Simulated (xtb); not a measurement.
ClCs (SMILES [Cl][Cs]), singlet, at a GFN2-xTB geometry (such geometries of metal compounds can be far from the true shape), atoms displaced at random by about 0.1 Å a coordinate.

xtb was given this input:
```
$ xtb mol.xyz --gfn 2 --opt --json

# file mol.xyz
2

Cs    -0.04787844     0.03027440    -0.49436814
Cl    -0.11944140    -0.24540880     2.09822802
```

### Question
What does this run give for the total energy at the end of the optimisation, HOMO-LUMO gap, dipole moment?

### Answer

* **total energy at the end of the optimisation**: -4.797246 Ha
* **HOMO-LUMO gap**: 1.78 eV
* **dipole moment**: 8.88 D
